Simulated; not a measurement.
Polarisabilities and homonuclear dispersion coefficients (atomic units). Level of theory: non-relativistic Kohn-Sham, PBE, spin-polarised, spherical densities, point nucleus; open shells are filled with parallel spins first (spin-orbit coupling, left out, can overturn this in heavy ions) (a radial shooting solver on a logarithmic mesh with Libxc functionals). Response by self-consistent Sternheimer equations with the Hartree and adiabatic LDA kernel. For heavy and open-shell atoms this level of theory can miss by tens of per cent. "Uncoupled" leaves out the induced potential. Quadrupole and octupole values are given only where no p, d or f shell is open. The Sternheimer factor gamma scales a distant field gradient at the nucleus by 1 - gamma.

[
 {"species": "Te2+", "configuration": "[Kr] 4d10 5s2 5p2", "alpha1 (bohr^3)": "15.77", "alpha1, uncoupled": "27.64", "alpha2 (bohr^5)": "-", "alpha3 (bohr^7)": "-", "C6": "106.2", "C8": "-", "Sternheimer gamma": "-", "recommended alpha1": "-"},
 {"species": "Ac", "configuration": "[Rn] 6d1 7s2", "alpha1 (bohr^3)": "260.1", "alpha1, uncoupled": "538.6", "alpha2 (bohr^5)": "-", "alpha3 (bohr^7)": "-", "C6": "5359", "C8": "-", "Sternheimer gamma": "-", "recommended alpha1": "203 +/- 12"},
 {"species": "Nd3+", "configuration": "[Xe] 4f3", "alpha1 (bohr^3)": "6.985", "alpha1, uncoupled": "12.61", "alpha2 (bohr^5)": "-", "alpha3 (bohr^7)": "-", "C6": "42.34", "C8": "-", "Sternheimer gamma": "-", "recommended alpha1": "-"},
 {"species": "Ru", "configuration": "[Kr] 4d7 5s1", "alpha1 (bohr^3)": "67.54", "alpha1, uncoupled": "109.9", "alpha2 (bohr^5)": "-", "alpha3 (bohr^7)": "-", "C6": "629.3", "C8": "-", "Sternheimer gamma": "-", "recommended alpha1": "72 +/- 10"},
 {"species": "Bh2+", "configuration": "[Rn] 5f14 6d4 7s1", "alpha1 (bohr^3)": "33.79", "alpha1, uncoupled": "54.82", "alpha2 (bohr^5)": "-", "alpha3 (bohr^7)": "-", "C6": "266.5", "C8": "-", "Sternheimer gamma": "-", "recommended alpha1": "-"},
 {"species": "Ge", "configuration": "[Ar] 3d10 4s2 4p2", "alpha1 (bohr^3)": "45.43", "alpha1, uncoupled": "63.92", "alpha2 (bohr^5)": "-", "alpha3 (bohr^7)": "-", "C6": "394.0", "C8": "-", "Sternheimer gamma": "-", "recommended alpha1": "40 +/- 1"},
 {"species": "K+", "configuration": "[Ar]", "alpha1 (bohr^3)": "5.722", "alpha1, uncoupled": "8.840", "alpha2 (bohr^5)": "18.24", "alpha3 (bohr^7)": "124.0", "C6": "24.52", "C8": "431.7", "Sternheimer gamma": "-19.5", "recommended alpha1": "-"},
 {"species": "Sm2+", "configuration": "[Xe] 4f6", "alpha1 (bohr^3)": "8.989", "alpha1, uncoupled": "17.88", "alpha2 (bohr^5)": "-", "alpha3 (bohr^7)": "-", "C6": "56.50", "C8": "-", "Sternheimer gamma": "-", "recommended alpha1": "-"},
 {"species": "Dy3+", "configuration": "[Xe] 4f9", "alpha1 (bohr^3)": "5.365", "alpha1, uncoupled": "9.992", "alpha2 (bohr^5)": "-", "alpha3 (bohr^7)": "-", "C6": "29.48", "C8": "-", "Sternheimer gamma": "-", "recommended alpha1": "-"}
]

Recommended values: Schwerdtfeger and Nagle, table of static dipole polarisabilities (2023 update), measured or computed.

Beside tabulated values, note that relativity, absent from the non-relativistic runs, is large for the heavy elements.

Time and hardware: 9 timed runs behind this took 0.41 to 3.7 s of wall time each (median 1.3 s), on one thread (processor not recorded).
